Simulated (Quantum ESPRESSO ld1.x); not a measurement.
The numbers below are computed, except where a source is named.
U LXXXVII, configuration [He] 2s2 2p2. Level of theory: scalar-relativistic Kohn-Sham, LDA (Slater exchange, Perdew-Zunger correlation), spin-polarised, spherical densities, point nucleus; open shells are filled with parallel spins first (ld1.x of Quantum ESPRESSO 7.5).

Unscreened Slater integrals over Kohn-Sham orbitals (cm^-1). They are taken over the spin-up orbitals.

F0(2p,2p): 3891700
F2(2p,2p): 1835200
F0(2p,2s): 3690300
G1(2p,2s): 2137800
F0(2p,1s): 5317400
G1(2p,1s): 1026500
F0(2s,2s): 3572500
F0(2s,1s): 5114200
G0(2s,1s): 563660
F0(1s,1s): 1.5492e+07

Derived for the open shells (J is the average intra-shell exchange parameter used in DFT+U). 2p: J = F2/5 = 367000 cm^-1.

The calculation behind this took 0.54 s of wall time on one thread (processor not recorded).
